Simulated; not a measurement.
Input (RPA@PBE/def2-TZVPP):

Input:
```yaml
crystal:
  periodic: [false, false, false]
  atoms:
    - {symbol: Au, position_ang: [-0.00000000, -0.00000000, -0.39913160]}
    - {symbol: Cl, position_ang: [0.00000000, 0.00000000, 1.85478802]}
basis:
  gaussian:
    orbitals: def2-TZVPP
hamiltonian:
  xc: pbe
magnetization: {spin_polarized: false}
correlation: {method: rpa, electrons: outside_noble_gas}
```

End of the output:

```
integrals: 0.05 GiB planned
647 factors; integrals over basis functions are off by at most 9.0e-4 eV
mean field: 0.33 GiB planned
mean field evaluation 1: about -16211.7807 eV, gradient 2.3e1 eV
mean field evaluation 2: about -16211.7804 eV, gradient 2.3e1 eV
mean field evaluation 4: about -16212.6982 eV, gradient 1.1e1 eV
mean field evaluation 8: about -16212.9634 eV, gradient 7.7e-1 eV
mean field evaluation 16: about -16212.9642 eV, gradient 4.0e-5 eV
mean field -16212.96422794 eV, -595.8154458350 hartree, gradient 6.0e-7 eV, S^2 0.000000; 0 other end points of the search recorded, 0 dependent functions left out
9 core orbitals not correlated
reference -16171.42084803 eV, -594.2887547824 hartree; 9, 9 occupied and 80, 80 virtual orbitals, 647 factors
Total energy: -16193.47231230 eV, -595.0991311473 hartree
```
